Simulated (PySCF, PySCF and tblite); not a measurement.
A run on one conformer of C5H14OSi2, numbered as in [CH3:1][Si:2]([CH3:3])([CH3:4])[SiH2:5][CH2:6][CH:7]=[O:8], from an ensemble study. The sound level was PBE0/6-31G* on GFN2-xTB geometries.

Input:

```
{"job": {"xc": "SCAN", "basis": "6-31G*", "kind": "nmr", "pop": false}, "charge": 0, "multiplicity": 1}
C     -2.519249    -0.784553     0.788316
Si    -0.920154     0.048522     0.147753
C     -0.581781     1.608729     1.198095
C     -1.192847     0.574465    -1.667138
Si     0.843733    -1.476847     0.310311
C      2.517230    -0.498508     0.403601
C      2.629632     0.256960    -0.844850
O      2.102286     1.319960    -1.071792
H     -3.370189    -0.113142     0.721555
H     -2.759515    -1.672920     0.212088
H     -2.423057    -1.086283     1.826771
H     -1.422430     2.297350     1.174616
H     -0.389834     1.362947     2.239388
H      0.285038     2.137973     0.813642
H     -0.318211     1.097333    -2.042226
H     -2.043427     1.243184    -1.769119
H     -1.369990    -0.282363    -2.311621
H      0.910364    -2.330614     1.508903
H      1.011153    -2.412550    -0.814974
H      3.347672    -1.184656     0.536133
H      2.445751     0.172070     1.256751
H      3.207412    -0.257670    -1.639742
```

Command: OMP_NUM_THREADS=1 python ens_run.py task.json out

Output:

```
NotImplementedError: meta-GGA GIAO
```

Problem. What is wrong with this calculation?

Solution. The setting at fault: functional unknown or not served for shieldings. GIAO shieldings aren't available for SCAN here. The program refused the input.
